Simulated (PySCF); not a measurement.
# Two-component Hartree-Fock for No⁷²⁺ (nobelium, charge +72)

Start: [Ar] 3d10 4s2. Calculated with PySCF 2.14 in an uncontracted even-tempered set (15 s from 15 bohr⁻², ratio 2.8; 14 p from 20 bohr⁻², ratio 2.8; 8 d from 35 bohr⁻², ratio 2.8; 4 f from 77 bohr⁻², ratio 3): generalised Hartree-Fock with the X2C-1e Hamiltonian and a Gaussian nucleus; one run each with spin-orbit coupling (SO) switched off, then screened by Boettger's factors.

```
spinor shell  electrons  ε, spin-free (eV)  ε, screened SO (eV)  weight of nominal j (screened SO)  rms radius, screened SO (bohr)
       1s1/2          2          -155292.6            -155145.6                              1.000                          0.0129
       2s1/2          2           -34393.5             -34349.1                              1.000                          0.0524
       2p1/2          2           -28487.9             -33408.0                              1.000                          0.0434
       2p3/2          4           -28487.9             -26900.3                              1.000                          0.0543
       3s1/2          2           -12414.5             -12402.2                              1.000                           0.133
       3p1/2          2           -10771.0             -11988.2                              1.000                           0.125
       3p3/2          4           -10771.0             -10364.8                              1.000                           0.145
       3d3/2          4            -9582.1              -9769.0                              1.000                           0.124
       3d5/2          6            -9582.1              -9456.0                              1.000                           0.129
       4s1/2          2            -6073.6              -6070.8                              1.000                           0.274
```

```tsv
quantity	spin-free	screened SO
E (hartree)	-31590.23751	-31759.66456
M_J	0	0
⟨J²⟩	0.000	0.000
⟨L²⟩	0.000	0.285
⟨S²⟩	0.000	0.285
```

Breit and QED terms are absent; they matter most for the inner s and p1/2 levels.

Densities and radii are taken from the X2C orbitals without a picture-change correction, which distorts them close to the nucleus.

Without spin-orbit coupling the j labels of p, d and f shells carry no meaning; the spin-free column gives the mean over the occupied spinors of each nl shell.
